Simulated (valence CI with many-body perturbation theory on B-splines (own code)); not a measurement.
The numbers below are computed, except where a source is named.
Sensitivity of CI+MBPT for Lr⁴⁰⁺

Method: relativistic CI+MBPT: three valence electrons over a frozen Dirac-Fock core [Kr] 4d10 4f14, radial functions for each j: 6 s, 6 p, 5 d, 3 f, 1 g, with the one-electron correlation potential Σ1, the two-electron term Σ2, the three-electron term Σ3, Breit, model QED; selected CI, second order for the rest, scaled by the run's own slope (own B-spline code, finite nucleus).

The last digits are not significant, and no measured levels were compared; by estimate large intervals hold to a few tenths of a per cent, small ones and those within an open d or f shell to about a per cent. The list stops below the first excitations out of the core.

The reference run has the lowest level (5s^2 5p1/2) J=1/2 and an ionisation energy of 1637.64 eV. Its largest variational space holds 1846 state functions.

Levels are named by their leading jj configuration (3d3/2^4 stands for four electrons in 3d with j = 3/2), which in mixed levels can hold well under half, so a name can repeat and another be missing. Letters in brackets count levels of one name in rising energy.

Changed runs:
A. scale of Σ1 1 → 0; scale of Σ2 1 → 0; three-electron term on → off
B. size limit of the variational space 10000 → 1500; hole-hole ladder in Σ2 on → off; second order for the rest on → off
C. lowest core n in screening and Σ2 2 → 4
D. start configuration 5s2 5p1 → 5s2 6p1 (bad on purpose)

Excitation energies of the reference run in cm⁻¹, and shifts in cm⁻¹:

```csv
Level,Reference,A,B,C
(5s 5p1/2^2) J=1/2,740218,-744,-28,-15
(5s^2 5p3/2) J=3/2,1247120,-9873,-51,+181
(5s 5p1/2 5p3/2) J=3/2 [a],1901840,-17044,-210,-58
(5s 5p1/2 5p3/2) J=5/2,1955760,-13289,-144,+72
(5s 5p1/2 5p3/2) J=3/2 [b],2022720,-6531,-94,+286
(5s 5p1/2 5p3/2) J=1/2,2028350,-2478,-79,+416
Ionisation energy (eV),1637.64,-3.78,-0.02,+0.07
```

Run D: It gave no result: the start configuration must fill the lowest shells above the core. The program said: "6p is not the lowest shell of its kind above the core".

Cost: 4 of the runs behind this needed 32 to 69 s of wall time each, on one thread of Arm Neoverse V1. The hosts were shared with other jobs.
